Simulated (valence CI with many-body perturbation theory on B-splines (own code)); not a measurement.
Questions on Lv CXII

Computed by valence CI with perturbative core correlation (CI+MBPT): three valence electrons over a frozen Dirac-Fock core [He], a basis of 11 s, 11 p, 10 d, 8 f, 5 g, 2 h functions for each j, with the one-electron correlation potential Σ1 (screened to all orders), the two-electron term Σ2, the three-electron term Σ3, Breit, model QED; selected single and double excitations, second order for the rest, scaled by the run's own slope (own B-spline code, finite nucleus).

The last digits are not significant, and no measured levels were compared; by estimate large intervals hold to a few tenths of a per cent, small ones and those within an open d or f shell to about a per cent. The start configuration was taken from a lighter ion of the sequence.

Levels are named by their leading jj configuration (3d3/2^4 stands for four electrons in 3d with j = 3/2), which in mixed levels can hold well under half, so a name can repeat and another be missing.

Rates and lifetimes use the calculated energies. Strong lines usually hold to 10 to 20 %, long lifetimes can be off by a factor of two.

Question: What is the ground level?

Answer: (2s^2 2p1/2) J=1/2, composition 100 % 2s²2p ²P°, g = 0.508.

Question: What is the ionisation energy?

Answer: 59182 eV.

Question: Among levels below 4009.9 Ry, which E1 lines absorb most strongly from the ground level?

Answer: to (2s 2p1/2 2p3/2) J=3/2 at 0.08572 nm, f = 0.430; to (2s^2 3d3/2) J=3/2 at 0.03178 nm, f = 0.353; to (2s 2p1/2 2p3/2) J=1/2 at 0.08568 nm, f = 0.220.

Question: Where does the other parity begin?

Answer: At (2s 2p1/2^2) J=1/2, 33.1 Ry.

Question: How well does LS coupling describe the low levels?

Answer: Among the lowest 20 levels the leading LS term, summed over configurations, holds 73 % on average. For single configurations the figures are 73 % in LS and 99 % in jj coupling. Terms mix most in the J = 3/2 level at 2570.9 Ry, where the leading one holds 37 %.

The run behind this took 2.7 min (wall time) on one thread of Intel Xeon Platinum 8259CL (Skylake/Cascade Lake). The host was shared, so the time is rough.
